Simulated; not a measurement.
C3H11AlO, singlet: at a first-order saddle point.

in.yaml

```yaml
crystal:
  periodic: [false, false, false]
  atoms:
    - {symbol: Al, position_ang: [-0.207283, 0.129090, -0.204844]}
    - {symbol: C, position_ang: [1.539384, -0.440076, 0.881874]}
    - {symbol: C, position_ang: [-0.067437, -0.440105, -2.065457]}
    - {symbol: C, position_ang: [-1.820523, -0.108260, 0.879601]}
    - {symbol: H, position_ang: [1.165347, 0.980449, 0.605465]}
    - {symbol: O, position_ang: [0.549426, 1.841041, 0.085496]}
    - {symbol: H, position_ang: [2.487283, -0.525167, 0.345707]}
    - {symbol: H, position_ang: [1.096018, -1.448788, 0.869955]}
    - {symbol: H, position_ang: [1.747294, -0.253897, 1.939464]}
    - {symbol: H, position_ang: [-0.181809, -1.524135, -2.169124]}
    - {symbol: H, position_ang: [-0.848239, 0.019412, -2.680769]}
    - {symbol: H, position_ang: [0.895984, -0.169198, -2.506864]}
    - {symbol: H, position_ang: [-2.662589, 0.465457, 0.476843]}
    - {symbol: H, position_ang: [-1.683920, 0.203027, 1.920284]}
    - {symbol: H, position_ang: [-2.140869, -1.155255, 0.899163]}
    - {symbol: H, position_ang: [0.131935, 2.426506, 0.723207]}
basis:
  gaussian: {orbitals: def2-TZVPP}
hamiltonian: {xc: {name: BHLYP}, dispersion: d4}
```

Command:

```bash
dft run in.yaml --threads 8 --pin off --events-out ev --progress --plain --max-ram 19148MiB
```

What the program printed:

```
Functional definition: BHLYP
  name "BHLYP"
  cite "Becke, J. Chem. Phys. 98, 1372 (1993) doi:10.1063/1.464304"
  cite "Becke, Phys. Rev. A 38, 3098 (1988) doi:10.1103/PhysRevA.38.3098"
  cite "Lee, Yang & Parr, Phys. Rev. B 37, 785 (1988) doi:10.1103/PhysRevB.37.785"
  parameter a = 0.5
  exchange = (1 - a)*b88_x + a*exact_x
  correlation = lyp_c
1794 factors; their error is unknown
mean field evaluation 1: about -11922.0271 eV, gradient 7.8e1 eV
mean field evaluation 2: about -11924.3355 eV, gradient 6.9e1 eV
mean field evaluation 4: about -11934.2847 eV, gradient 2.9e0 eV
mean field evaluation 8: about -11934.2973 eV, gradient 8.8e-2 eV
mean field evaluation 16: about -11934.3284 eV, gradient 3.6e-5 eV
mean field -11934.32843171 eV, -438.5784804870 hartree, gradient 3.6e-5 eV, S^2 0.000000; 0 other end points of the search recorded, 0 dependent functions left out
reference -11934.32865226 eV, -438.5784885922 hartree; 25, 25 occupied and 295, 295 virtual orbitals, 1794 factors
Total energy: -11934.67679409 eV, -438.5912825684 hartree
```

The lines “mean field evaluation” count trial sets of orbitals through the whole run, from several starts and some on an approximate energy, so they need not fall steadily or lie above the final value.

Hardware: 8 CPU threads of an Arm Neoverse V1, shared host. Wall time 2.2 s; peak host memory 0.76 GiB.
